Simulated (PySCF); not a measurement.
```xyz
4
charge 0 multiplicity 1, angstrom
Ac    0.0000    0.0000    0.0000
H     2.2058    0.0000    0.0000
H    -1.1029    1.9103    0.0000
H    -1.1029   -1.9103    0.0000
```

These are results of PBE0 in PySCF with Ac Stuttgart RSC 1997 with ECP60, H def2-TZVP; scalar-relativistic core potentials, no spin–orbit coupling; density-fitted integrals, not measurements.

This geometry of AcH3 is a stationary point at this level.

**Question.** What is the point group?

**Answer.** D3h.

**Question.** Is it a minimum?

**Answer.** No: it has 1 imaginary mode, at 302i cm⁻¹ (a2'').

**Question.** List the harmonic modes with their infrared intensities.

**Answer.** 
```
symmetry  ω (cm⁻¹)  IR (km/mol, summed over degenerate members)     type
    a2''      302i                                            –     bend
      e'       540                                          214     bend
      e'      1291                                         2249  stretch
     a1'      1358                                          0.0  stretch
```

**Question.** What are the dipole moment and the gap between the highest occupied and lowest empty levels?

**Answer.** 0.00 D and 4.28 eV.

In D3h the vibrations span a2'' + 2e' + a1'. The a1' mode carries no infrared intensity, as symmetry demands.

This need not be the most stable arrangement of these atoms. At this level a singlet minimum of C3v symmetry lies 15 kJ/mol below this structure. No spin–orbit coupling is included, which matters more the heavier the element.

Time and hardware: of two timed runs behind this (inputs of 4 atoms), the shorter took 20 s of wall time and the longer 23 s, on 4 threads (processor not recorded).
